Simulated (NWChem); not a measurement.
Species: GaNH₅F; SMILES of its parts N.[F][GaH2]

```xyz
8

Ga    -0.4353     0.2812    -0.0011
H     -0.8574     0.5414     1.5000
H     -1.3891     0.2924    -1.2618
F      1.2454     0.8096    -0.3722
N      0.3073    -1.7486     0.0390
H      1.2881    -1.5520    -0.1678
H     -0.0647    -2.3643    -0.6819
H      0.2481    -2.2178     0.9411
```
Atoms are numbered in this order, from 1.

All runs: NWChem. Pople sets run with spherical d functions. Coordinates come from a B3LYP/6-31G* (spherical d) optimisation. B3LYP is NWChem's, with the RPA form of VWN correlation. GIAO values for the isolated, static molecule; σ is the absolute isotropic shielding, δ = σ(reference) − σ with the isolated reference molecule computed at the same levels (19F: trichlorofluoromethane, 1H: tetramethylsilane, 15N: ammonia).

For level B3LYP/6-311G**:

| Property | Result |
|---|---|
| σ Ga1 (ppm) | 1498.4 |
| δ H2 (ppm) | 5.25 |
| δ H6 (rotor mean) (ppm) | 1.88 |

### Question
What are these values for level PBE/pcSseg-1?

### Answer
| Item | Result |
|---|---|
| σ Ga1 (ppm) | 1437.9 |
| δ H2 (ppm) | 5.13 |
| δ H6 (rotor mean) (ppm) | 1.98 |
